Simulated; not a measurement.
## Four-centre ligand exchange

Start structure (Si2NH9O, singlet), relaxed at PBE0-D4/def2-TZVP:

```
13
angstrom
Si -0.4997 0.8040 1.0397
H 0.6574 0.0351 1.5687
H -0.3335 1.0982 -0.4064
H -1.7248 -0.0274 1.2135
N -0.5095 2.3204 1.8605
H 0.4417 -2.3245 0.0934
O -0.0543 -1.8523 -0.5766
Si 0.7308 -1.4563 -1.9742
H -1.1044 3.0605 1.5234
H -0.4573 2.3419 2.8665
H 1.2186 -2.6744 -2.6781
H 1.8992 -0.5721 -1.7166
H -0.2645 -0.7530 -2.8139
```

The step: SiNH₅ ([NH2][SiH3]) + SiH₄O ([OH][SiH3]) → Si₂NH₇O ([NH2][SiH2][O][SiH3]) + H₂; bonds formed: Si1–O7, H2–H6; bonds broken: Si1–H2, H6–O7. Computed with an electronic-structure code (basis: def2-TZVPP and def2-QZVPP); correlated methods freeze the cores. Extrapolation: Hartree–Fock as exp(−7.88 √X), correlation as X^−2.97. Energies below are by CCSD(T) at an estimated basis limit (MP2 extrapolated from triple and quadruple zeta, plus CCSD(T) − MP2 in triple zeta).

Task: What are the electronic barrier and the energy of the step, from the start structure to the end structure? (To be estimated.)

Result: The calculation gives: Barrier 132.5 kJ/mol; step energy -106.3 kJ/mol (downhill); reverse barrier, their difference, 238.7 kJ/mol. Barrier and step energy count from the start structure, the reverse barrier from the end structure.

The saddle point: One imaginary mode of 1035i cm⁻¹.
```tsv
pair	start (Å)	saddle (Å)	end (Å)
Si1–O7	3.14	1.87	1.64
H2–H6	2.79	1.20	0.75
Si1–H2	1.49	1.72	3.84
H6–O7	0.96	1.09	2.91
```

Zero-point energy (harmonic, PBE0-D4): ZPE is 235.8 kJ/mol at the start and 231.4 kJ/mol at the saddle, so the barrier goes from 132.5 to 128.1 kJ/mol.

The T1 diagnostic stays at or below 0.012.

Labels in which every atom is bracketed show which atoms are joined, not bond orders.

For scale, one of the runs: CCSD(T)/def2-TZVPP, 272 basis functions, launched by `dft run in.yaml --threads 8 --pin off --events-out ev --progress --plain --max-ram 19148MiB`. Hardware: 8 CPU threads of an Intel Xeon Platinum 8259CL, shared host. Wall time 59 s; peak host memory 6.9 GiB.
